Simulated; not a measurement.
Redistribution: C2H2ClF + C2H3IO → C2H2FI + C2H3ClO

Species: C2H2ClF (fluorochloroethylene) `C=C(F)Cl`, singlet; C2H3IO (acetyl iodide) `CC(=O)I`, singlet; C2H2FI `C=C(F)I`, singlet; C2H3ClO (acetyl chloride) `CC(=O)Cl`, singlet. The partners trade Cl for I; both sit on C, so the bond types are kept.

Shapes, held fixed at every level: PBE0-D4/def2-TZVP. Programs: an electronic-structure code. The zero-point and thermal change to 298 K, harmonic and unscaled (PBE0-D4/def2-TZVP), is -0.2 kJ/mol.

Question: Estimate ΔH(298 K) of this reaction.

Answer: The highest level, CCSD(T)/def2-TZVPP, gives ΔH(298 K) = -2.0 kJ/mol; the levels span -3.4 to +4.2. That is about zero within the method's error. They disagree on the sign: 4 of 8 are positive. The column of differences is taken from that level and isn't an error. No measured value is set beside it here. For atoms past krypton def2 sets carry core potentials with scalar relativity. Outer-core shells of I are correlated, in sets that cover them unevenly.

```
              level                   kind  ΔH(298 K) (kJ/mol)  less CCSD(T)/def2-TZVPP
        HF/def2-SVP           Hartree–Fock                -3.4                     -1.4
  PBE-D4/def2-TZVPP                    GGA                +4.2                     +6.2
B3LYP-D4/def2-TZVPP          global hybrid                +2.4                     +4.4
BHLYP-D4/def2-TZVPP          global hybrid                -0.4                     +1.6
  B2PLYP/def2-TZVPP          double hybrid                +1.1                     +3.1
       MP2/def2-SVP    perturbation theory                +4.0                     +6.0
    CCSD/def2-TZVPP  coupled cluster or CI                -3.4                     -1.4
 CCSD(T)/def2-TZVPP  coupled cluster or CI                -2.0                      0.0
```

Run times: 28 timed runs behind this (inputs of 6 to 7 atoms) needed 1.1 to 73 s of wall time each (median 3.2 s), on 2 to 4 threads of Arm Neoverse V1 (where recorded). Among them: PBE-D4/def2-TZVPP single point (4 runs), 1.2 to 2.6 s each; B3LYP-D4/def2-TZVPP single point (4 runs), 1.7 to 4.5 s each; CCSD(T)/def2-SVP single point (4 runs), 1.1 to 3.4 s each; PBE0-D4/def2-TZVP vibrational analysis (4 runs), 40 to 73 s each. The times give a sense of scale, and aren't a controlled comparison. Some hosts were shared, so the times are rough. The program was a development build.
